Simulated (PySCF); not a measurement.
# ¹⁵N shieldings along a series

GIAO PBE0/pcSseg-1 on GFN2-xTB geometries (PySCF 2.14.0 with density-fitted response routines, gas phase, non-relativistic):

| SMILES | IAO charge (e) of N | σ(N) (ppm) |
| --- | --- | --- |
| C#C[Si@]1(C)C[C@@H](N=C)C1 | -0.249 | -159.2 |
| C#C[Si@]1(C)C[C@@H](N[SiH3])C1 | -0.663 | 207.0 |
| C#C[Si@]1(C)C[C@@H](CC#N)C1 | -0.261 | -31.5 |
| C#C[Si@]1(C)C[C@@H](N)C1 | -0.578 | 204.6 |
| C#C[Si@]1(C)C[C@H](CN)C1 | -0.576 | 228.5 |
| C#C[Si@]1(C)C[C@H](C#N)C1 | -0.262 | -29.9 |

(1) Fit σ(N) as a line in the IAO charge of N. How well does it hold?

(2) A further member, `[H]/N=C/[C@H]1C[Si@](C)(C#C)C1`, has x = -0.439. What does the line predict, and what does the calculation give?

## Answers

(1) σ = -277.1 − 804.1 x, with x in e; correlation -0.95, rms deviation 48.1 ppm, largest 82.4 ppm at `C#C[Si@]1(C)C[C@@H](N=C)C1`. A charge says how many electrons sit at the atom, not how easily they circulate, so such a line holds only within like compounds.

(2) The line gives 75.9 ppm; the calculation -77.9 ppm, a difference of -153.8 ppm, outside the usual scatter of the fit.

Time and hardware: 7 timed runs behind this (PBE0/pcSseg-1 NMR shielding; inputs of 18 to 22 atoms) took 1.8 to 2.8 min of wall time each (median 2.3 min), on one thread of Intel Xeon at 2.5 GHz. The hosts were shared with other jobs, which can slow a run.
